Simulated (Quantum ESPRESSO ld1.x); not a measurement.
The run below uses ld1.x (Quantum ESPRESSO 7.5).

```
 &input
    atom='Cf',
    iswitch=1,
    rel=1,
    dft='REVPBE',
    config='[Kr] 4d10 4f12 5s0 5p0',
    verbosity='high',
    prefix='ld1',
    max_out_wfc=37,
    file_charge='ld1.rho',
 /
```

Output (excerpt):

```
     Program LD1 v.7.5 starts

     --------------------------- All-electron run ----------------------------

     scalar relativistic calculation

     atomic number is 98.00
     dft =REVPBE   lsd =0 sic =0 latt =0  beta=0.20 tr2=1.0E-14
     Exchange-correlation= REVPBE
                           (   1   4   4   4   0   0   0)
     mesh =2149 r(mesh) =  99.38811 a.u. xmin = -8.00 dx = 0.00800
     1 Ry =  13.60569312 eV, c = 137.03599908

     n l     nl                  e(Ry)          e(Ha)          e(eV)
     1 0     1S 1( 2.00)  -10092.857391511   -5046.428695755-137320.3204030
     2 0     2S 1( 2.00)   -2020.778692863   -1010.389346432 -27494.0947646
     2 1     2P 1( 6.00)   -1655.816314947    -827.908157474 -22528.5286492
     3 0     3S 1( 2.00)    -597.607004663    -298.803502332  -8130.8575136
     3 1     3P 1( 6.00)    -497.696304898    -248.848152449  -6771.5031929
     4 0     4S 1( 2.00)    -229.802409586    -114.901204793  -3126.6210638
     4 1     4P 1( 6.00)    -196.440401320     -98.220200660  -2672.7078173
     3 2     3D 1(10.00)    -420.575678630    -210.287839315  -5722.2236184
     4 2     4D 1(10.00)    -166.580678880     -83.290339440  -2266.4455971
     4 3     4F 1(12.00)    -136.862626324     -68.431313162  -1862.1108938
     5 0     5S 1( 0.00)    -117.476341631     -58.738170816  -1598.3470534
     5 1     5P 1( 0.00)    -104.402217624     -52.201108812  -1420.4645343

     final scf error:  9.9E-15 reached in  27 iterations

     Etot =  -64162.786235 Ry,  -32081.393118 Ha, -872979.179436 eV

     Ekin =   78257.929307 Ry,   39128.964654 Ha, 1064753.370592 eV
     Encl = -158431.761845 Ry,  -79215.880922 Ha,-2155573.932594 eV
     Eh   =   16956.018016 Ry,    8478.009008 Ha,  230698.377711 eV
     Exc  =    -944.971714 Ry,    -472.485857 Ha,  -12856.995145 eV
```

Run on one thread of a shared host, so times are rough (Intel(R) Xeon(R) Processor @ 2.60GHz): 0.68 s of CPU time, 0.7 s wall, 27 iterations on 2149 mesh points.
